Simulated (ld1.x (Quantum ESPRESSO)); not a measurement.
**Scattering properties, TM potential for Dy (Z = 66)**

```
Element                 : Dy
Generator               : ld1.x (Quantum ESPRESSO) 7.5
Type                    : norm-conserving Troullier–Martins (Kleinman–Bylander form)
Functional              : PBEsol
Relativity              : non-relativistic
Frozen core             : [Kr] 4d10 5s2
Valence charge          : 18
Reference configuration : 4f10 5p6 5d0 6s1.75 6p0.25
Partial waves           : 6s (bound): rc 3.85 bohr; 5p (bound): rc 2.60 bohr; 4f (bound): rc 1.25 bohr; 5d (bound, empty): rc 3.45 bohr
Local potential         : the d channel
Core correction         : a·sin(br)/r model core, default radius (core density twice the valence density)
```

Occupied shells without a wave of their own: 6p. They enter only through the test configuration that unscreens the potential, and ld1.x also counts them in the model core charge.

The phase is arctan(r·u′/u) with u = r·R(r), unwrapped; energies in Ry, scanned from -4 to 5 Ry. A pole is an energy at which the radial function vanishes at the test radius. The pseudo phase is shifted by a multiple of π to meet the all-electron one at the reference energy, and phase errors are pseudo minus all-electron; the curves can meet again beyond the range given. Levels narrower than the energy grid can be missing from the lists of poles. Where the grid stepped over a known ghost or core level, its pole and its step of π were put in at the level’s energy.

```json
{"channel": "s", "radius (bohr)": "4.17", "reference energy (Ry)": "-0.27", "poles, all-electron": "-3.11, 0.48, 3.94", "poles, pseudo": "-1.53, 0.47, 2.96", "unbroken range about the reference energy with phases within 0.05 rad": "-1.5 to 1.2", "phase error 1 Ry above the reference energy (rad)": "-0.009"}
{"channel": "p", "radius (bohr)": "4.17", "reference energy (Ry)": "-1.82", "poles, all-electron": "-1.81, 1.05, 4.66", "poles, pseudo": "-1.81, 0.97, 4.10", "unbroken range about the reference energy with phases within 0.05 rad": "below 1.6", "phase error 1 Ry above the reference energy (rad)": "+0.001"}
{"channel": "d", "radius (bohr)": "4.17", "reference energy (Ry)": "-0.16", "poles, all-electron": "0.03, 2.31", "poles, pseudo": "0.04, 2.42", "unbroken range about the reference energy with phases within 0.05 rad": "below 0.7", "phase error 1 Ry above the reference energy (rad)": "+0.118"}
{"channel": "f", "radius (bohr)": "4.17", "reference energy (Ry)": "-0.54", "poles, all-electron": "-0.53, 1.67, 4.39", "poles, pseudo": "-0.53, 1.70, 4.67", "unbroken range about the reference energy with phases within 0.05 rad": "below 0.6", "phase error 1 Ry above the reference energy (rad)": "+0.016"}
```

Note: ghost state, extra bound levels that the all-electron valence spectrum of the same l lacks: s at -20.9 eV. A true bound ghost makes a file unfit for plane-wave use. ld1.x takes every shell without a wave as core, so the model core holds the 6p electrons as well and exchange and correlation see them twice. This cancels in the reference configuration, but the file is broken for other ones, and its errors say nothing about a proper core correction.

Phases in the d channel:

```csv
E (Ry),all-electron,pseudo
-4.00,1.450,1.450
-3.52,1.441,1.442
-3.04,1.431,1.431
-2.56,1.418,1.418
-2.08,1.401,1.401
-1.60,1.375,1.375
-1.12,1.331,1.331
-0.64,1.223,1.224
-0.16,-0.824,-0.824
0.32,-1.800,-1.793
0.80,-2.405,-2.317
1.28,-4.287,-4.210
1.76,-4.598,-4.574
2.24,-4.702,-4.684
2.72,-4.773,-4.754
3.20,-4.861,-4.829
3.68,-5.089,-4.981
4.16,-6.983,-6.176
4.64,-7.644,-7.586
```

The calculation behind this took 1.8 s of wall time on one thread (processor not recorded).
